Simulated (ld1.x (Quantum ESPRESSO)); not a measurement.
## Building the TM potential for neptunium (Np) (revPBE, scalar-relativistic).

The input file (ld1.x (Quantum ESPRESSO) 7.5):

```
&input
   title='Np', zed=93., rel=1, dft='REVPBE', iswitch=3,
   config='[Rn] 5f4 6d1 7s2 7p0',
   nld=4, rlderiv=3.10, eminld=-6.0, emaxld=5.0, deld=0.02
 /
 &inputp
   pseudotype=2, tm=.true., lloc=2,
   nlcc=.true., new_core_ps=.true.,
   file_pseudopw='Np.UPF', file_wfcaegen='ae.wfc', file_wfcncgen='nc.wfc', file_beta='beta', file_chi='chi'
 /
4
6S  1  0   2.00   0.00  2.55  2.55  0.0
6P  2  1   6.00   0.00  2.85  2.85  0.0
5F  4  3   4.00   0.00  1.10  1.10  0.0
6D  3  2   1.00   0.00  2.45  2.45  0.0
 &test
   configts(1)='5f4 6s2 6p6 6d1 7s2 7p0'
 /
```

Command:

```bash
ld1.x < Np.in > Np.out
```

The program printed (shortened: banner, matrices, multipoles, cross overlaps and the repeated all-electron block are left out):

```
Program LD1 v.7.5
     --------------------------- All-electron run ----------------------------

     Np
     scalar relativistic calculation

     atomic number is 93.00
     dft =REVPBE   lsd =0 sic =0 latt =0  beta=0.20 tr2=1.0E-14
     Exchange-correlation= REVPBE
                           (   1   4   4   4   0   0   0)
     mesh =1293 r(mesh) = 101.23054 a.u. xmin = -7.00 dx = 0.01250
     1 Ry =  13.60569312 eV, c = 137.03599908

     n l     nl                  e(Ry)          e(Ha)          e(eV)
     1 0     1S 1( 2.00)     -8763.4439     -4381.7220   -119232.7286
     2 0     2S 1( 2.00)     -1645.3917      -822.6958    -22386.6942
     2 1     2P 1( 6.00)     -1360.5636      -680.2818    -18511.4112
     3 0     3S 1( 2.00)      -416.9841      -208.4920     -5673.3577
     3 1     3P 1( 6.00)      -338.1811      -169.0906     -4601.1885
     4 0     4S 1( 2.00)      -107.0320       -53.5160     -1456.2451
     4 1     4P 1( 6.00)       -81.3196       -40.6598     -1106.4095
     3 2     3D 1(10.00)      -271.2668      -135.6334     -3690.7723
     5 0     5S 1( 2.00)       -23.9578       -11.9789      -325.9625
     5 1     5P 1( 6.00)       -15.9742        -7.9871      -217.3406
     4 2     4D 1(10.00)       -55.9303       -27.9651      -760.9700
     6 0     6S 1( 2.00)        -3.6696        -1.8348       -49.9269
     5 2     5D 1(10.00)        -7.6910        -3.8455      -104.6411
     4 3     4F 1(14.00)       -29.1624       -14.5812      -396.7744
     6 1     6P 1( 6.00)        -1.7619        -0.8810       -23.9725
     5 3     5F 1( 4.00)        -0.3123        -0.1562        -4.2491
     6 2     6D 1( 1.00)        -0.1629        -0.0815        -2.2168
     7 0     7S 1( 2.00)        -0.3123        -0.1561        -4.2488
     7 1     7P 1( 0.00)        -0.0821        -0.0411        -1.1171

     final scf error:  1.0E-15 reached in  34 iterations

     Etot =  -57535.740455 Ry,  -28767.870227 Ha, -782813.628232 eV

     Ekin =   68085.639040 Ry,   34042.819520 Ha,  926352.310860 eV
     Encl = -146023.430043 Ry,  -73011.715022 Ha,-1986749.977936 eV
     Eh   =   21365.472090 Ry,   10682.736045 Ha,  290692.056685 eV
     Exc  =    -963.421541 Ry,    -481.710771 Ha,  -13108.017840 eV

     normalization and overlap integrals

     s(1S/1S) =  1.000000  <r> =   0.0134  <r2> =    0.0003  r(max) =   0.0080
     s(2S/2S) =  1.000000  <r> =   0.0563  <r2> =    0.0038  r(max) =   0.0476
     s(2P/2P) =  1.000000  <r> =   0.0527  <r2> =    0.0034  r(max) =   0.0410
     s(3S/3S) =  1.000000  <r> =   0.1454  <r2> =    0.0242  r(max) =   0.1343
     s(3P/3P) =  1.000000  <r> =   0.1500  <r2> =    0.0261  r(max) =   0.1377
     s(4S/4S) =  1.000000  <r> =   0.3145  <r2> =    0.1116  r(max) =   0.2989
     s(4P/4P) =  1.000000  <r> =   0.3394  <r2> =    0.1307  r(max) =   0.3222
     s(3D/3D) =  1.000000  <r> =   0.1365  <r2> =    0.0218  r(max) =   0.1127
     s(5S/5S) =  1.000000  <r> =   0.6526  <r2> =    0.4758  r(max) =   0.6172
     s(5P/5P) =  1.000000  <r> =   0.7355  <r2> =    0.6068  r(max) =   0.6907
     s(4D/4D) =  1.000000  <r> =   0.3520  <r2> =    0.1425  r(max) =   0.3222
     s(6S/6S) =  1.000000  <r> =   1.4361  <r2> =    2.3035  r(max) =   1.3230
     s(5D/5D) =  1.000000  <r> =   0.8615  <r2> =    0.8425  r(max) =   0.7826
     s(4F/4F) =  1.000000  <r> =   0.3473  <r2> =    0.1411  r(max) =   0.2808
     s(6P/6P) =  1.000000  <r> =   1.7802  <r2> =    3.5698  r(max) =   1.5760
     s(5F/5F) =  1.000000  <r> =   1.4102  <r2> =    2.5021  r(max) =   1.0176
     s(6D/6D) =  1.000000  <r> =   3.2564  <r2> =   12.8625  r(max) =   2.3511
     s(7S/7S) =  1.000000  <r> =   4.0072  <r2> =   18.1949  r(max) =   3.4209
     s(7P/7P) =  1.000000  <r> =   6.2089  <r2> =   44.6258  r(max) =   4.9155

     ------------------------ End of All-electron run ------------------------

     --------------------- Generating NC pseudopotential ---------------------

      Generating local pot.: lloc=2, matching radius rcloc =   2.4500

      Computing core charge for nlcc:

       r > 1.08 : true rho core
      Core charge pseudized with two Bessel functions
      Integrated core pseudo-charge :  30.42

      Wfc   6S  rcut= 2.566  Using Troullier-Martins method

      Wfc   6P  rcut= 2.836  Using Troullier-Martins method

      Wfc   5F  rcut= 1.097  Using Troullier-Martins method

     ------------------- End of pseudopotential generation -------------------

     Computing logarithmic derivative in   3.11482

       Warning: n=4, l=3 expected 0 nodes, found 1
       Setting wfc to zero for this iteration
       (This warning will only be printed once per wavefunction)

       Warning: n=1, l=0 expected 0 nodes, found 1
       Setting wfc to zero for this iteration
       (This warning will only be printed once per wavefunction)

       Warning: n=2, l=1 expected 0 nodes, found 1
       Setting wfc to zero for this iteration
       (This warning will only be printed once per wavefunction)

     Computing logarithmic derivative in   3.11482
     Computing the partial wave expansion
     R is outside the sphere for l=    0 j= 0.00
     R is outside the sphere for l=    1 j= 0.00
       no projector for channel:   2
     R is outside the sphere for l=    3 j= 0.00

     ---------------------- Testing the pseudopotential ----------------------

     Np
     scalar relativistic calculation

     atomic number is 93.00   valence charge is 15.00
     dft =REVPBE   lsd =0 sic =0 latt =0  beta=0.20 tr2=1.0E-14
     mesh =1293 r(mesh) = 101.23054 xmin = -7.00 dx = 0.01250

     n l     nl             e AE (Ry)        e PS (Ry)    De AE-PS (Ry)
     4 3     5F   1( 4.00)       -0.31230       -0.31209       -0.00021
     1 0     6S   1( 2.00)       -3.66956       -3.66956       -0.00000
     2 1     6P   1( 6.00)       -1.76194       -1.76194        0.00000
     3 2     6D   1( 1.00)       -0.16293       -0.16293       -0.00000
     2 0     7S   1( 2.00)       -0.31228       -0.36613        0.05385  !
     3 1     7P   1( 0.00)       -0.08211       -0.08496        0.00286

     eps = 2.1E-15  iter = 17

     Etot =  -57535.740455 Ry,  -28767.870227 Ha, -782813.628232 eV
     Etotps =  -211.290032 Ry,    -105.645016 Ha,   -2874.747338 eV

     Ekin =      64.431210 Ry,      32.215605 Ha,     876.631266 eV
     Encl =    -234.099098 Ry,    -117.049549 Ha,   -3185.080482 eV
     Ehrt =     108.222580 Ry,      54.111290 Ha,    1472.443208 eV
     Ecxc =    -106.720827 Ry,     -53.360414 Ha,   -1452.010828 eV
     (Ecc =     -85.706016 Ry,     -42.853008 Ha,   -1166.089747 eV)
     Epseu=     -43.123897 Ry,     -21.561948 Ha,    -586.730503 eV

     ---------------------- End of pseudopotential test ----------------------
```

The potential misses its own reference levels by up to 0.7 eV. ld1.x takes every shell without a wave as core, so the model core holds the 7s electrons as well and exchange and correlation see them twice. This cancels in the reference configuration, but the file is broken for other ones, and its errors say nothing about a proper core correction.

Generation and configuration tests took about 2.7 s on one core of a shared server CPU.

Transferability test of the new file with ld1.x, input:

```
&input
   title='Np', zed=93., rel=1, dft='REVPBE', iswitch=2,
   config='[Rn] 5f4 6d1 7s2 7p0'
 /
 &test
   file_pseudo='Np.UPF', nconf=8,
   configts(1)='5f4 6s2 6p6 6d1 7s2 7p0',
   configts(2)='5f4 6s2 6p6 6d1 7s1 7p0',
   configts(3)='5f4 6s2 6p6 6d1 7s0 7p0',
   configts(4)='5f4 6s2 6p6 6d0 7s0 7p0',
   configts(5)='5f5 6s2 6p6 6d0 7s1 7p0',
   configts(6)='5f4 6s2 6p6 6d2 7s1 7p0',
   configts(7)='5f4 6s2 6p6 6d1 7s0 7p1',
   configts(8)='5f4 6s1 6p6 6d1 7s2 7p0'
 /
```

```bash
ld1.x < Np.test.in > Np.test.out
```

Pseudopotential blocks of its output, shortened (energy terms left out; the distinct warnings before each block abridged to one line each):

```
     Warning: n=1, l=0 expected 0 nodes, found 1
     Warning: n=2, l=1 expected 0 nodes, found 1
     Warning: n=4, l=3 expected 0 nodes, found 1
     ---------------------- Testing the pseudopotential ----------------------

     n l     nl             e AE (Ry)        e PS (Ry)    De AE-PS (Ry)
     4 3     5F   1( 4.00)       -0.31230       -0.31209       -0.00021
     1 0     6S   1( 2.00)       -3.66956       -3.66956       -0.00000
     2 1     6P   1( 6.00)       -1.76194       -1.76194        0.00000
     3 2     6D   1( 1.00)       -0.16293       -0.16293       -0.00000
     2 0     7S   1( 2.00)       -0.31228       -0.36613        0.05385  !
     3 1     7P   1( 0.00)       -0.08211       -0.08496        0.00286

     eps = 9.6E-16  iter = 17

     Etot =  -57535.740455 Ry,  -28767.870227 Ha, -782813.628233 eV
     Etotps =  -211.290032 Ry,    -105.645016 Ha,   -2874.747333 eV

     ---------------------- End of pseudopotential test ----------------------

          ---------------------- Testing the pseudopotential ----------------------

     n l     nl             e AE (Ry)        e PS (Ry)    De AE-PS (Ry)
     4 3     5F   1( 4.00)       -0.76223       -0.81049        0.04826  !
     1 0     6S   1( 2.00)       -4.12196       -4.17079        0.04884  !
     2 1     6P   1( 6.00)       -2.21440       -2.25600        0.04160  !
     3 2     6D   1( 1.00)       -0.57448       -0.60968        0.03519  !
     2 0     7S   1( 1.00)       -0.68591       -0.79130        0.10539  !
     3 1     7P   1( 0.00)       -0.39048       -0.42683        0.03636  !

     eps = 1.3E-15  iter = 14

     Etot =  -57535.245428 Ry,  -28767.622714 Ha, -782806.893044 eV
     Etotps =  -210.716283 Ry,    -105.358142 Ha,   -2866.941087 eV
     dEtot_ae =       0.495027 Ry
     dEtot_ps =       0.573749 Ry,   Delta E=      -0.078721 Ry

     ---------------------- End of pseudopotential test ----------------------

          ---------------------- Testing the pseudopotential ----------------------

     n l     nl             e AE (Ry)        e PS (Ry)    De AE-PS (Ry)
     4 3     5F   1( 4.00)       -1.28219       -1.38767        0.10547  !
     1 0     6S   1( 2.00)       -4.64625       -4.75201        0.10577  !
     2 1     6P   1( 6.00)       -2.73474       -2.82315        0.08841  !
     3 2     6D   1( 1.00)       -1.04461       -1.11800        0.07339  !
     2 0     7S   1( 0.00)       -1.10495       -1.26717        0.16222  !
     3 1     7P   1( 0.00)       -0.75021       -0.82427        0.07406  !

     eps = 6.6E-15  iter =  9

     Etot =  -57534.354924 Ry,  -28767.177462 Ha, -782794.777129 eV
     Etotps =  -209.690697 Ry,    -104.845349 Ha,   -2852.987278 eV
     dEtot_ae =       1.385531 Ry
     dEtot_ps =       1.599335 Ry,   Delta E=      -0.213804 Ry

     ---------------------- End of pseudopotential test ----------------------

          ---------------------- Testing the pseudopotential ----------------------

     n l     nl             e AE (Ry)        e PS (Ry)    De AE-PS (Ry)
     4 3     5F   1( 4.00)       -1.98557       -2.09507        0.10951  !
     1 0     6S   1( 2.00)       -5.35859       -5.46645        0.10785  !
     2 1     6P   1( 6.00)       -3.42561       -3.52210        0.09649  !
     3 2     6D   1( 0.00)       -1.65041       -1.73394        0.08353  !
     2 0     7S   1( 0.00)       -1.62951       -1.82663        0.19711  !
     3 1     7P   1( 0.00)       -1.19292       -1.29557        0.10265  !

     eps = 3.2E-16  iter =  9

     Etot =  -57533.013039 Ry,  -28766.506520 Ha, -782776.519851 eV
     Etotps =  -208.269605 Ry,    -104.134802 Ha,   -2833.652332 eV
     dEtot_ae =       2.727416 Ry
     dEtot_ps =       3.020427 Ry,   Delta E=      -0.293011 Ry

     ---------------------- End of pseudopotential test ----------------------

          ---------------------- Testing the pseudopotential ----------------------

     n l     nl             e AE (Ry)        e PS (Ry)    De AE-PS (Ry)
     4 3     5F   1( 5.00)       -0.53804       -0.58782        0.04978  !
     1 0     6S   1( 2.00)       -3.90964       -3.94820        0.03857  !
     2 1     6P   1( 6.00)       -2.05046       -2.09475        0.04429  !
     3 2     6D   1( 0.00)       -0.49738       -0.54232        0.04494  !
     2 0     7S   1( 1.00)       -0.63849       -0.73287        0.09438  !
     3 1     7P   1( 0.00)       -0.36679       -0.40490        0.03811  !

     eps = 8.1E-15  iter = 14

     Etot =  -57535.360726 Ry,  -28767.680363 Ha, -782808.461758 eV
     Etotps =  -210.837141 Ry,    -105.418571 Ha,   -2868.585441 eV
     dEtot_ae =       0.379729 Ry
     dEtot_ps =       0.452891 Ry,   Delta E=      -0.073162 Ry

     ---------------------- End of pseudopotential test ----------------------

          ---------------------- Testing the pseudopotential ----------------------

     n l     nl             e AE (Ry)        e PS (Ry)    De AE-PS (Ry)
     4 3     5F   1( 4.00)       -0.25335       -0.28755        0.03419  !
     1 0     6S   1( 2.00)       -3.60641       -3.64297        0.03656  !
     2 1     6P   1( 6.00)       -1.70507       -1.73023        0.02517  !
     3 2     6D   1( 2.00)       -0.13004       -0.14433        0.01429  !
     2 0     7S   1( 1.00)       -0.28825       -0.35476        0.06652  !
     3 1     7P   1( 0.00)       -0.07360       -0.08301        0.00940  !

     eps = 3.6E-15  iter = 18

     Etot =  -57535.586609 Ry,  -28767.793305 Ha, -782811.535057 eV
     Etotps =  -211.083057 Ry,    -105.541529 Ha,   -2871.931299 eV
     dEtot_ae =       0.153846 Ry
     dEtot_ps =       0.206975 Ry,   Delta E=      -0.053129 Ry

     ---------------------- End of pseudopotential test ----------------------

          BEWARE! Errors in PS-KS equations
     ---------------------- Testing the pseudopotential ----------------------

     n l     nl             e AE (Ry)        e PS (Ry)    De AE-PS (Ry)
     4 3     5F   1( 4.00)       -0.86330       -0.94011        0.07682  !
     1 0     6S   1( 2.00)       -4.22625       -4.30363        0.07738  !
     2 1     6P   1( 6.00)       -2.31613       -2.37786        0.06173  !
     3 2     6D   1( 1.00)       -0.65107       -0.69827        0.04720  !
     2 0     7S   1( 0.00)       -0.74517       -0.86704        0.12187  !
     3 1     7P   1( 1.00)       -0.44315       -0.48131        0.03816  !

     eps = 7.4E-15  iter = 16

     Etot =  -57534.945856 Ry,  -28767.472928 Ha, -782802.817161 eV
     Etotps =  -210.340950 Ry,    -105.170475 Ha,   -2861.834415 eV
     dEtot_ae =       0.794599 Ry
     dEtot_ps =       0.949082 Ry,   Delta E=      -0.154483 Ry

     ---------------------- End of pseudopotential test ----------------------

          ---------------------- Testing the pseudopotential ----------------------

     n l     nl             e AE (Ry)        e PS (Ry)    De AE-PS (Ry)
     4 3     5F   1( 4.00)       -1.09101       -1.09655        0.00554  !
     1 0     6S   1( 1.00)       -4.44106       -4.45450        0.01345  !
     2 1     6P   1( 6.00)       -2.47929       -2.48031        0.00102
     3 2     6D   1( 1.00)       -0.72600       -0.72317       -0.00284
     2 0     7S   1( 2.00)       -0.78036       -0.88192        0.10156  !
     3 1     7P   1( 0.00)       -0.44075       -0.46133        0.02058  !

     eps = 9.9E-15  iter = 15

     Etot =  -57531.701013 Ry,  -28765.850507 Ha, -782758.668830 eV
     Etotps =  -207.239596 Ry,    -103.619798 Ha,   -2819.638342 eV
     dEtot_ae =       4.039442 Ry
     dEtot_ps =       4.050436 Ry,   Delta E=      -0.010995 Ry

     ---------------------- End of pseudopotential test ----------------------
```
